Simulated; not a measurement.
A set of 12 reactions (germylene extrusion), with CCSD(T)/CBS values in kJ/mol:

| reaction | ΔE |
| --- | --- |
| `[CH3][GeH2][O]C=S` → `COC=S` + `[GeH2]` | 281.4 |
| `[BH2][GeH2][CH3]` → `BC` + `[GeH2]` | 140.5 |
| `[CH3][Ge]([NH2])([OH])[F]` → `[CH3][Ge][NH2]` + `OF` | 641.1 |
| `[CH3][GeH2][CH2]S` → `[CH3][GeH]` + CH₃SH | 153.7 |
| `C[CH2][GeH]([F])[Cl]` → `C[CH2][Ge][Cl]` + H–F | 172.6 |
| `[NH2][GeH2][SiH2]Cl` → `[NH2][GeH]` + `[SiH3]Cl` | 88.0 |
| `[CH3][GeH2][CH2]Br` → `CCBr` + `[GeH2]` | 180.7 |
| `C#[C][GeH2][OH]` → `C#C` + `[OH][GeH]` | 117.5 |
| `[CH3][GeH2][CH2]Br` → `CBr` + `[CH3][GeH]` | 152.9 |
| `OC#[C][GeH3]` → `C#CO` + `[GeH2]` | 192.3 |
| `[CH3][GeH]([Cl])[Cl]` → `CCl` + `[Cl][GeH]` | 258.5 |
| `[CH3][GeH2][SH]` → `[CH3][GeH]` + H₂S | 212.4 |

Gas-phase electronic energies from the program, PBE0-D4/def2-TZVP geometries. CCSD(T)/CBS is the MP2 limit (def2-TZVPP, def2-QZVPP) plus CCSD(T) − MP2 in def2-TZVPP, frozen cores. This one scheme is used for every species. DFT in def2-TZVPP. B3LYP here is the variant with VWN-RPA as its local correlation; programs differ in this. For Br, Ge outer-core shells are correlated without core-valence functions, which leaves a few kJ/mol of doubt a bond. Scalar relativity is left out up to krypton. Each species was taken in one conformer, which may not be the lowest.

Give the mean, mean absolute and largest difference (level minus CCSD(T)/CBS, kJ/mol) for: PBE-D4, r2SCAN-D4, B3LYP-D4, ωB97X-V, B2PLYP, PBE, r2SCAN, PBE0, B3LYP, HF/def2-TZVPP, MP2/def2-TZVPP, SCS-MP2/def2-TZVPP, CCSD/def2-TZVPP, SCS-MP2/def2-QZVPP. (Best estimate.)

The calculation gave: 
| level | mean | mean absolute | largest |
| --- | --- | --- | --- |
| PBE-D4 | -12.1 | 12.3 | -55.2 |
| r2SCAN-D4 | 8.4 | 9.6 | 20.1 |
| B3LYP-D4 | -20.7 | 20.7 | -36.5 |
| ωB97X-V | 4.7 | 5.7 | 23.2 |
| B2PLYP | -10.7 | 11.3 | -15.7 |
| PBE | -19.7 | 19.7 | -61.5 |
| r2SCAN | 6.3 | 7.9 | 19.1 |
| PBE0 | -4.1 | 6.3 | -20.9 |
| B3LYP | -32.8 | 32.8 | -46.3 |
| HF/def2-TZVPP | -17.2 | 25.3 | -41.4 |
| MP2/def2-TZVPP | 24.7 | 24.7 | 39.9 |
| SCS-MP2/def2-TZVPP | 9.8 | 9.8 | 19.5 |
| CCSD/def2-TZVPP | 3.8 | 4.6 | 15.3 |
| SCS-MP2/def2-QZVPP | 6.6 | 7.0 | 20.5 |

The largest T1 diagnostic in the set is 0.017, for `COC=S` (customary mark 0.02).

CCSD(T)/CBS is a level of theory with its own doubt, and the functionals carry their triple-zeta basis error, so these figures describe this set and don't rank the functionals.

Wall-clock times of runs on species here (2 to 12 atoms): PBE-D4/def2-TZVPP single point (30 runs), 0.2 to 4.4 s each on 2 to 4 threads; B3LYP-D4/def2-TZVPP single point (30 runs), 0.25 to 11 s each on 2 to 4 threads; wB97X-V/def2-TZVPP single point (30 runs), 0.4 to 15 s each on 2 to 4 threads; CCSD(T)/def2-TZVPP single point (30 runs), 0.25 s to 4.4 min each on 2 to 4 threads, plus one NVIDIA H100 GPU for 4 of the runs; PBE0-D4/def2-TZVP relaxation (30 runs), 0.6 to 89 s each on 2 to 4 threads, plus one NVIDIA H100 GPU for 2 of the runs; PBE0-D4/def2-TZVP vibrational analysis (24 runs), 1.2 s to 2.4 min each on 2 to 4 threads. They ran on various AMD EPYC, Arm Neoverse and Intel Xeon processors (where recorded). Some hosts and some GPUs were shared, and the program was a development build.
